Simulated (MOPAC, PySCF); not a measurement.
C3H2O, SMILES `C=C=C=O`, neutral singlet in the gas phase. 

Cartesian coordinates (Å):
SMILES: C=C=C=O
```xyz
6

C     -0.9552    -0.3608     0.3281
C      0.2312     0.2169     0.2949
C      1.3176     0.4971    -0.3449
O      2.3513     0.8421    -0.7613
H     -1.3657    -0.9098    -0.5173
H     -1.5853    -0.3141     1.2123
```
Charge 0, spin multiplicity 1.

All levels are single points at this geometry (B3LYP-D3(BJ)/def2-TZVP); Pople sets use spherical d functions. Orbital energies aren't observables, and empty levels follow the basis.

PM6 in MOPAC gives gap (eV) = 8.38.

Problem. Estimate the gap (eV) from each of these levels: ωB97X-D3(BJ)/def2-TZVP in PySCF; B3LYP/6-311+G** in PySCF; M06-2X/6-31G* in PySCF; HF/6-31G* in PySCF; PM3 in MOPAC.

Solution. 
```json
[
 {"level": "ωB97X-D3(BJ)/def2-TZVP in PySCF", "gap (eV)": "8.62"},
 {"level": "B3LYP/6-311+G** in PySCF", "gap (eV)": "3.66"},
 {"level": "M06-2X/6-31G* in PySCF", "gap (eV)": "6.26"},
 {"level": "HF/6-31G* in PySCF", "gap (eV)": "10.94"},
 {"level": "PM3 in MOPAC", "gap (eV)": "8.35"}
]
```
